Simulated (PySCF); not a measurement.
C2H7O, SMILES [OH2+]CC, charge +1. Atoms are numbered in the order given.

```xyz
10

C     -0.3040     1.2622     0.0000
C      0.6220     0.0894     0.0000
O     -0.1737    -1.2565     0.0000
H      0.3199     2.1606     0.0000
H     -0.9269     1.3002    -0.8944
H     -0.9269     1.3002     0.8944
H      1.2303    -0.0242     0.8926
H      1.2303    -0.0242    -0.8926
H     -0.7224    -1.3850    -0.7968
H     -0.7224    -1.3850     0.7968
```
Charge +1, spin multiplicity 1.

Coordinates come from a B3LYP-D3(BJ)/def2-TZVP optimisation. The isomer is the one that the SMILES or the coordinates give; other isomers of the formula were not compared.

These are B3LYP/def2-TZVPD run with PySCF values and carry that method's errors.

ESP charges are fitted to the potential on shells at 1.4 to 2.0 van der Waals radii. Atomic charges (e):

| atom | meta-Löwdin | ESP fit | IAO |
|---|---|---|---|
| C1 | -0.35 | -0.55 | -0.44 |
| C2 | 0.04 | 0.17 | -0.04 |
| O3 | ___ | -0.52 | -0.37 |
| H4 | ___ | 0.23 | 0.21 |
| H5 | ___ | 0.19 | 0.17 |
| H6 | ___ | 0.19 | 0.17 |
| H7 | 0.17 | 0.15 | 0.21 |
| H8 | 0.17 | 0.15 | 0.21 |
| H9 | ___ | 0.49 | 0.44 |
| H10 | ___ | 0.49 | 0.44 |

Question: Complete the blanks. (An estimate is asked for; the answer gives what the named calculation found.)

Answer: 
- O3, meta-Löwdin: -0.32
- H4, meta-Löwdin: 0.18
- H5, meta-Löwdin: 0.14
- H6, meta-Löwdin: 0.14
- H9, meta-Löwdin: 0.42
- H10, meta-Löwdin: 0.42
